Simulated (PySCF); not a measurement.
The PySCF input:
```python
from pyscf import gto, scf, dft

mol = gto.M(
    atom='''
Sb    0.000000    0.000000    0.000000
''',
    basis='def2-sv(p)',
    ecp={'Sb': 'def2-sv(p)'},
    charge=0,
    spin=3,
    verbose=4,
)

mf = dft.UKS(mol)
mf.xc = 'blyp'
mf.kernel()
```

Estimate the HOMO energy that PySCF with BLYP/def2-SV(P) returns for this input.

-5.04 eV

Predict the number of basis functions from BLYP/def2-SV(P).

26

Predict the total energy from BLYP/def2-SV(P).

-240.1567 Eh

Predict the <S^2> from BLYP/def2-SV(P).

3.750

Estimate the dipole moment that BLYP/def2-SV(P) returns for this input.

0.00 D

These values belong to the state on which the SCF converged, which isn't shown to be the lowest.
